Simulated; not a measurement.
**Errors in the atomisation enthalpy at 298 K**

8 molecules holding Si, Ge, B, Al, Ga, P or As; the atomisation enthalpy at 298 K in kJ/mol, computed less measured. Shapes, held fixed at every level: PBE0-D4/def2-TZVP. Thermal terms are harmonic and unscaled (PBE0-D4/def2-TZVP); the spin-orbit lowering of the free atoms is taken from their spectra. Programs: an electronic-structure code. Measured values: NIST-JANAF tables.

Levels: A = B3LYP-D4/def2-TZVPP; B = PBE0-D4/def2-TZVPP; C = wB97M-V/def2-TZVPP.

```csv
molecule,from tabulated heats,A,B,C
HBS (hydrogen boron sulfide),1015,+4,+7,+15
BBrF2 (SMILES FB(F)Br),1661,-17,+3,0
BClF2 (SMILES FB(F)Cl),1736,-15,+6,+12
PF3 (SMILES FP(F)F),1513,-25,-40,+9
SiHBr3 (SMILES Br[SiH](Br)Br),1205,+72,+106,+93
SiBr4 (tetrabromosilane),1313,-48,+10,-20
SiHI3 (triiodosilane),1063,-23,+13,-21
Si(CH3)F3 (methyltrifluorosilane),3292,+3,-5,+33
```

(1) Sum up the errors.

Answers

(1) 
```tsv
level	kind	mean error	mean absolute error	worst case
B3LYP-D4/def2-TZVPP	global hybrid	-6.1	25.9	SiHBr3
PBE0-D4/def2-TZVPP	global hybrid	+12.5	23.8	SiHBr3
wB97M-V/def2-TZVPP	range-separated hybrid	+15.1	25.4	SiHBr3
```

On this set PBE0-D4/def2-TZVPP has the smallest mean absolute error and B3LYP-D4/def2-TZVPP the largest. PBE0-D4/def2-TZVPP is too high in 6 of 8. All levels miss SiHBr3 on one side: the cause may be the shape, the tabulated value or an error that the levels share. The heats of SiBr4 (tetrabromosilane) come from older tables and can be uncertain by 10 kJ/mol or more. The molecules' own spin-orbit lowering is left out, so errors for iodides read a little too negative. Heats of the atoms come from ATcT where it has them, that of boron, 570 kJ/mol, from recent work. With so many references in doubt the order of the levels isn't settled. The tabulated values of HBS, BBrF2, BClF2, SiHBr3, SiHI3, Si(CH3)F3 are in doubt (older tables, estimates, or at odds with other calculations) and kept here. The smallest two are near a tie. The largest two are near a tie. For atoms past krypton def2 sets carry core potentials with scalar relativity. Relativity is left out for Br. The set is small.

Time and hardware: 32 timed runs behind this (inputs of 3 to 8 atoms) took 0.4 to 90 s of wall time each (median 5 s), on 2 to 4 threads of various AMD EPYC, Arm Neoverse and Intel Xeon processors (where recorded), plus one NVIDIA H100 GPU for one of the runs. For example: PBE0-D4/def2-TZVPP single point (8 runs), 0.4 to 11 s each on 2 to 4 threads; PBE0-D4/def2-TZVP vibrational analysis (8 runs), 7 to 90 s each on 2 to 4 threads, plus one NVIDIA H100 GPU for one of the runs. Each time covers all that its run computed. Some hosts and some GPUs were shared, and the program was a development build.
